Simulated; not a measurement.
Values are calculated unless marked as measured or tabulated.
Problem. The mean radii <r> (bohr) of the occupied orbitals of an atom or ion are listed with their occupations. Code: a radial shooting solver on a logarithmic mesh with Libxc functionals. Model: scalar-relativistic Kohn-Sham, r2SCAN, spin-unpolarised, spherical densities, finite nucleus; meta-GGA in the generalised Kohn-Sham scheme; Fermi nuclear charge, rms radius of each element as measured or else 0.836 A^(1/3) + 0.57 fm.

| orbital | occ. | <r> |
|---|---|---|
| 1s | 2 | 0.01388 |
| 2s | 2 | 0.05826 |
| 2p | 6 | 0.05413 |
| 3s | 2 | 0.1502 |
| 3p | 6 | 0.1542 |
| 3d | 10 | 0.1403 |
| 4s | 2 | 0.3258 |
| 4p | 6 | 0.3502 |
| 4d | 10 | 0.3640 |
| 4f | 14 | 0.3622 |
| 5s | 2 | 0.6834 |
| 5p | 6 | 0.7671 |
| 5d | 10 | 0.8998 |
| 6s | 2 | 1.455 |
| 6p | 4 | 1.706 |
| 5f | 1 | 1.314 |
| 6f | 2 | 3.778 |

Name the element and its charge.

Solution. Z = 91, protactinium, charge +4: Pa4+ in [Hg] 5f1 6p4 6f2. The 1s radius gives Z: for a bare nucleus <r> = (2 gamma + 1)/(2Z) with gamma = sqrt(1 - (Z/c)^2), 0.01371 bohr for Z = 91, and screening makes it slightly larger (0.01388 here). The occupations add up to 87, and the charge is Z minus that.

Timing: the calculation behind this took 0.21 s (wall time) on one thread (processor not recorded).
